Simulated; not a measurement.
System: phosphorus nitride, PN (charge 0, singlet). SMILES: N#P
Coordinates optimised at B3LYP-D3(BJ)/def2-TZVP:
```xyz
2

N      0.0000     0.0000    -1.0110
P      0.0000     0.0000     0.4718
```

Wanted: vertical triplet-singlet gap, E(triplet) - E(singlet), in eV. Terms: non-relativistic; no spin-orbit coupling; each state is the SCF solution reached for its charge and spin; 6-31G* and kin with 6d, 5d where marked; open shells spin-unrestricted. Ab initio and DFT rows: single points at B3LYP-D3(BJ) geometries. Levels can end on unlike triplets.

| species | coefficient | E at B3LYP/6-31G*, Eh | E at PBE0/def2-TZVPD, Eh |
|---|---|---|---|
| charge 0, triplet | +1 | -395.91690 | -395.76496 |
| charge 0, singlet | -1 | -396.06165 | -395.89943 |

 1 Eh = 27.2114 eV.

Compute it at each level from the table.


- B3LYP/6-31G*: the sum of coefficient times E is 0.14475 Eh, or 3.939 eV. Result: 3.94 eV.
- PBE0/def2-TZVPD: the sum of coefficient times E is 0.13447 Eh, or 3.659 eV. Result: 3.66 eV.
